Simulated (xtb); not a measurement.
xtb input (GFN2-xTB):

```bash
xtb mol.xyz --gfn 2 --sp --chrg 0 --uhf 2
```
mol.xyz:
```
1

Te     0.00000000     0.00000000     0.00000000
```

Output:

```
-----------------------------------------------------------
     |                   =====================                   |
     |                           x T B                           |
     |                   =====================                   |
     |                         S. Grimme                         |
     |          Mulliken Center for Theoretical Chemistry        |
     |                    University of Bonn                     |
      -----------------------------------------------------------

   xtb is free software: you can redistribute it and/or modify it under
   the terms of the GNU Lesser General Public License as published by
   the Free Software Foundation, either version 3 of the License, or
   (at your option) any later version.

   xtb is distributed in the hope that it will be useful,
   but WITHOUT ANY WARRANTY; without even the implied warranty of
   MERCHANTABILITY or FITNESS FOR A PARTICULAR PURPOSE.  See the
   GNU Lesser General Public License for more details.

   Cite this work as:
   * C. Bannwarth, E. Caldeweyher, S. Ehlert, A. Hansen, P. Pracht,
     J. Seibert, S. Spicher, S. Grimme, WIREs Comput. Mol. Sci., 2020, 11,
     e01493. DOI: 10.1002/wcms.1493

   for GFN2-xTB:
   * C. Bannwarth, S. Ehlert and S. Grimme., J. Chem. Theory Comput., 2019,
     15, 1652-1671. DOI: 10.1021/acs.jctc.8b01176
   for GFN1-xTB:
   * S. Grimme, C. Bannwarth, P. Shushkov, J. Chem. Theory Comput., 2017,
     13, 1989-2009. DOI: 10.1021/acs.jctc.7b00118
   for GFN0-xTB:
   * P. Pracht, E. Caldeweyher, S. Ehlert, S. Grimme, ChemRxiv, 2019, preprint.
     DOI: 10.26434/chemrxiv.8326202.v1
   for GFN-FF:
   * S. Spicher and S. Grimme, Angew. Chem. Int. Ed., 2020, 59, 15665-15673.
     DOI: 10.1002/anie.202004239

   for ALPB and GBSA implicit solvation:
   * S. Ehlert, M. Stahn, S. Spicher, S. Grimme, J. Chem. Theory Comput.,
     2021, 17, 4250-4261. DOI: 10.1021/acs.jctc.1c00471

   for ddCOSMO and CPCM-X implicit solvation:
   * M. Stahn, S. Ehlert, S. Grimme, J. Phys. Chem. A,
     2023, XX, XXXX-XXXX. DOI: 10.1021/acs.jpca.3c04382

   for DFT-D4:
   * E. Caldeweyher, C. Bannwarth and S. Grimme, J. Chem. Phys., 2017,
     147, 034112. DOI: 10.1063/1.4993215
   * E. Caldeweyher, S. Ehlert, A. Hansen, H. Neugebauer, S. Spicher,
     C. Bannwarth and S. Grimme, J. Chem. Phys., 2019, 150, 154122.
     DOI: 10.1063/1.5090222
   * E. Caldeweyher, J.-M. Mewes, S. Ehlert and S. Grimme, Phys. Chem. Chem. Phys.
     2020, 22, 8499-8512. DOI: 10.1039/D0CP00502A

   for sTDA-xTB:
   * S. Grimme and C. Bannwarth, J. Chem. Phys., 2016, 145, 054103.
     DOI: 10.1063/1.4959605

   in the mass-spec context:
   * V. Asgeirsson, C. Bauer and S. Grimme, Chem. Sci., 2017, 8, 4879.
     DOI: 10.1039/c7sc00601b
   * J. Koopman and S. Grimme, ACS Omega 2019, 4, 12, 15120-15133.
     DOI: 10.1021/acsomega.9b02011

   for metadynamics refer to:
   * S. Grimme, J. Chem. Theory Comput., 2019, 155, 2847-2862
     DOI: 10.1021/acs.jctc.9b00143

   for SPH calculations refer to:
   * S. Spicher and S. Grimme, J. Chem. Theory Comput., 2021, 17, 1701-1714
     DOI: 10.1021/acs.jctc.0c01306

   for ONIOM refer to:
   * C. Plett, A. Katbashev, S. Ehlert, S. Grimme, M. Bursch,
     Phys. Chem. Chem. Phys., 2023, 25, 17860-17868. DOI: 10.1039/D3CP02178E

   for DIPRO refer to:
   * J. Kohn, N. Gildemeister, S. Grimme, D. Fazzi, A. Hansen,
     J. Chem. Phys., 2023, just accepted.

   for PTB refer to:
   * S. Grimme, M. Mueller, A. Hansen, J. Chem. Phys., 2023, 158, 124111.
     DOI: 10.1063/5.0137838

   with help from (in alphabetical order)
   P. Atkinson, C. Bannwarth, F. Bohle, G. Brandenburg, E. Caldeweyher
   M. Checinski, S. Dohm, S. Ehlert, S. Ehrlich, I. Gerasimov, C. Hölzer
   A. Katbashev, J. Kohn, J. Koopman, C. Lavigne, S. Lehtola, F. März, M. Müller,
   F. Musil, H. Neugebauer, J. Pisarek, C. Plett, P. Pracht, F. Pultar,
   J. Seibert, P. Shushkov, S. Spicher, M. Stahn, M. Steiner, T. Strunk,
   J. Stückrath, T. Rose, and J. Unsleber

   ID    Z sym.   atoms
    1   52 Te     1

           -------------------------------------------------
          |                Calculation Setup                |
           -------------------------------------------------

           -------------------------------------------------
          |                 G F N 2 - x T B                 |
           -------------------------------------------------

        Reference                      10.1021/acs.jctc.8b01176
      * Hamiltonian:
        H0-scaling (s, p, d)           1.850000    2.230000    2.230000
        zeta-weighting                 0.500000
      * Dispersion:
        s8                             2.700000
        a1                             0.520000
        a2                             5.000000
        s9                             5.000000
      * Repulsion:
        kExp                           1.500000    1.000000
        rExp                           1.000000
      * Coulomb:
        alpha                          2.000000
        third order                    shell-resolved
        anisotropic                    true
        a3                             3.000000
        a5                             4.000000
        cn-shift                       1.200000
        cn-exp                         4.000000
        max-rad                        5.000000

          ...................................................
          :                      SETUP                      :
          :.................................................:
          :  # basis functions                  10          :
          :  # atomic orbitals                   9          :
          :  # shells                            3          :
          :  # electrons                         6          :
          :  max. iterations                   250          :
          :  Hamiltonian                  GFN2-xTB          :
          :  restarted?                      false          :
          :  GBSA solvation                  false          :
          :  PC potential                    false          :
          :  electronic temp.          300.0000000     K    :
          :  accuracy                    1.0000000          :
          :  -> integral cutoff          0.2500000E+02      :
          :  -> integral neglect         0.1000000E-07      :
          :  -> SCF convergence          0.1000000E-05 Eh   :
          :  -> wf. convergence          0.1000000E-03 e    :
          :  Broyden damping             0.4000000          :
          :  net charge                          0          :
          :  unpaired electrons                  2          :
          ...................................................

 iter      E             dE          RMSdq      gap      omega  full diag
   1     -3.0072768 -0.300728E+01  0.711E-14   10.46      10.5  T
   2     -3.0072768  0.000000E+00  0.568E-14   10.46      10.5  T
   3     -3.0072768  0.000000E+00  0.438E-14   10.46      10.5  T

   *** convergence criteria satisfied after 3 iterations ***

         #    Occupation            Energy/Eh            Energy/eV
      -------------------------------------------------------------
         1        2.0000           -0.8059367             -21.9307
         2        1.3333           -0.3483973              -9.4804
         3        1.3333           -0.3483973              -9.4804
         4        1.3333           -0.3483973              -9.4804 (HOMO)
         5                          0.0359747               0.9789 (LUMO)
         6                          0.0359747               0.9789
         7                          0.0359747               0.9789
         8                          0.0359747               0.9789
         9                          0.0359747               0.9789
      -------------------------------------------------------------
                  HL-Gap            0.3843721 Eh           10.4593 eV
             Fermi-level           -0.2526336 Eh           -6.8745 eV

 transition dipole moment (au) for excitation:           3           4
     X       Y       Z
   0.0000   0.0000   0.0000  total (au/Debye):    0.000   0.000
 dE (eV)             :    0.000
 oscillator strength :  0.00000E+00

 SCC (total)                   0 d,  0 h,  0 min,  0.001 sec
 SCC setup                      ...        0 min,  0.000 sec (  7.539%)
 Dispersion                     ...        0 min,  0.000 sec (  1.858%)
 classical contributions        ...        0 min,  0.000 sec (  0.526%)
 integral evaluation            ...        0 min,  0.000 sec ( 16.061%)
 iterations                     ...        0 min,  0.000 sec ( 46.788%)
 molecular gradient             ...        0 min,  0.000 sec (  5.386%)
 printout                       ...        0 min,  0.000 sec ( 21.292%)

         :::::::::::::::::::::::::::::::::::::::::::::::::::::
         ::                     SUMMARY                     ::
         :::::::::::::::::::::::::::::::::::::::::::::::::::::
         :: total energy              -3.007276817897 Eh    ::
         :: gradient norm              0.000000000000 Eh/a0 ::
         :: HOMO-LUMO gap             10.459296000000 eV    ::
         ::.................................................::
         :: SCC energy                -3.007276817897 Eh    ::
         :: -> isotropic ES            0.000000000000 Eh    ::
         :: -> anisotropic ES          0.000000000000 Eh    ::
         :: -> anisotropic XC          0.000000000000 Eh    ::
         :: -> dispersion              0.000000000000 Eh    ::
         :: repulsion energy           0.000000000000 Eh    ::
         :: add. restraining           0.000000000000 Eh    ::
         :: total charge              -0.000000000000 e     ::
         :::::::::::::::::::::::::::::::::::::::::::::::::::::

           -------------------------------------------------
          |                Property Printout                |
           -------------------------------------------------

    * Orbital Energies and Occupations

         #    Occupation            Energy/Eh            Energy/eV
      -------------------------------------------------------------
         1        2.0000           -0.8059367             -21.9307
         2        1.3333           -0.3483973              -9.4804
         3        1.3333           -0.3483973              -9.4804
         4        1.3333           -0.3483973              -9.4804 (HOMO)
         5                          0.0359747               0.9789 (LUMO)
         6                          0.0359747               0.9789
         7                          0.0359747               0.9789
         8                          0.0359747               0.9789
         9                          0.0359747               0.9789
      -------------------------------------------------------------
                  HL-Gap            0.3843721 Eh           10.4593 eV
             Fermi-level           -0.2526336 Eh           -6.8745 eV

     #   Z          covCN         q      C6AA      α(0)
     1  52 Te       0.000    -0.000   428.393    38.756

 Mol. C6AA /au·bohr⁶  :        428.393172
 Mol. C8AA /au·bohr⁸  :      43485.251043
 Mol. α(0) /au        :         38.755604

Wiberg/Mayer (AO) data.
largest (>0.10) Wiberg bond orders for each atom

 ---------------------------------------------------------------------------
     #   Z sym  total        # sym  WBO       # sym  WBO       # sym  WBO
 ---------------------------------------------------------------------------
     1  52 Te   0.000
 ---------------------------------------------------------------------------

molecular dipole:
                 x           y           z       tot (Debye)
 q only:        0.000       0.000       0.000
   full:        0.000       0.000       0.000       0.000
Note: The following floating-point exceptions are signalling: IEEE_DENORMAL
normal termination of xtb
molecular quadrupole (traceless):
                xx          xy          yy          xz          yz          zz
 q only:        0.000       0.000       0.000       0.000       0.000       0.000
  q+dip:        0.000       0.000       0.000       0.000       0.000       0.000
   full:        0.000       0.000       0.000       0.000       0.000       0.000

           -------------------------------------------------
          | TOTAL ENERGY               -3.007276817897 Eh   |
          | GRADIENT NORM               0.000000000000 Eh/α |
          | HOMO-LUMO GAP              10.459296000000 eV   |
           -------------------------------------------------

------------------------------------------------------------------------
------------------------------------------------------------------------
 total:
 SCF:
```
